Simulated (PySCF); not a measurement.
Intended: hexafluorodisilane (F6Si2), singlet, at a GFN2-xTB geometry, MP2/STO-3G in PySCF.

Here is a job for PySCF.
```python
from pyscf import gto, scf, mp

mol = gto.M(
    atom='''
F     1.91144099   -0.24336418   -1.23186550
Si    1.11552550   -0.05340670    0.12300950
F     1.76075357    1.23559388    0.77677538
F     1.61318454   -1.24527155    1.03791126
Si   -1.11552550    0.05340670   -0.12300950
F    -1.61318454    1.24527155   -1.03791126
F    -1.76075357   -1.23559388   -0.77677538
F    -1.91144099    0.24336418
''',
    basis='sto-3g',
    charge=0,
    spin=0,
    verbose=4,
)

mf = scf.RHF(mol)
mf.kernel()

pt = mp.MP2(mf)
pt.kernel()
print('E(MP2) = %.10f' % pt.e_tot)
mf.analyze()
```

It wrote (shortened):

```
Traceback (most recent call last):
  File "input.py", line 3, in <module>
  File "site-packages/pyscf/gto/mole.py", line 119, in M
  File "site-packages/pyscf/gto/mole.py", line 2558, in build
  File "site-packages/pyscf/gto/mole.py", line 394, in format_atom
  File "site-packages/pyscf/gto/mole.py", line 394, in <listcomp>
  File "site-packages/pyscf/gto/mole.py", line 372, in str2atm
ValueError: Coordinates error in F    -1.91144099    0.24336418
```

### Question
What went wrong, and how is it mended?

### Answer
The z coordinate of atom 8 was lost. The program stops before any SCF cycle: `ValueError: Coordinates error in F    -1.91144099    0.24336418`. Mend: give three coordinates.
```diff
     atom='''
-F     1.91144099   -0.24336418   -1.23186550
-Si    1.11552550   -0.05340670    0.12300950
-F     1.76075357    1.23559388    0.77677538
-F     1.61318454   -1.24527155    1.03791126
-Si   -1.11552550    0.05340670   -0.12300950
-F    -1.61318454    1.24527155   -1.03791126
-F    -1.76075357   -1.23559388   -0.77677538
-F    -1.91144099    0.24336418
+F     1.911441   -0.243364   -1.231866
+Si    1.115525   -0.053407    0.123009
+F     1.760754    1.235594    0.776775
+F     1.613185   -1.245272    1.037911
+Si   -1.115525    0.053407   -0.123009
+F    -1.613185    1.245272   -1.037911
+F    -1.760754   -1.235594   -0.776775
+F    -1.911441    0.243364    1.231866
 ''',
```
The mended run converges to -1159.72916 Eh.
